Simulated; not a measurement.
Mulliken charges of `F[SiH2]C1(F)CO1` from PBE/def2-TZVPP (PBE0-D4/def2-TZVP geometry).

```tsv
atom	x (Å)	y (Å)	z (Å)	charge (e)
F1	-1.133	-0.996	1.586	-0.280
Si2	0.127	-1.312	0.657	0.501
C3	0.296	0.152	-0.519	0.188
F4	1.467	0.111	-1.225	-0.173
C5	-0.311	1.468	-0.340	-0.047
O6	-0.806	0.512	-1.282	-0.244
H7	1.333	-1.420	1.507	-0.066
H8	-0.131	-2.554	-0.104	-0.060
H9	0.204	2.315	-0.783	0.095
H10	-0.962	1.672	0.506	0.089
```

**Question.** By hand: the dipole of these point charges (1 e Å = 4.8032 D).

**Answer.** Σ q r = (0.248, 0.053, 0.206) e Å, of length 0.327 e Å = 1.57 D.

**Question.** How does the dipole of the full density compare? (An estimate is asked.)

**Answer.** The program gave: (0.120, 0.108, 0.224) e Å, 1.33 D; the point charges give 1.18 times that, at 25° from its direction.

Point charges leave out the atoms' own dipoles, such as those of lone pairs, and Mulliken's split depends on the basis, so the two needn't agree.

Wall times of runs on this molecule (10 atoms): PBE0-D4/def2-TZVPP single point, 1.9 s; PBE0-D4/def2-TZVP relaxation, 21 s; PBE0-D4/def2-TZVP vibrational analysis, 1.7 min. They ran on 4 threads of Intel Xeon Platinum 8559C. The hosts were shared, and the program was a development build.
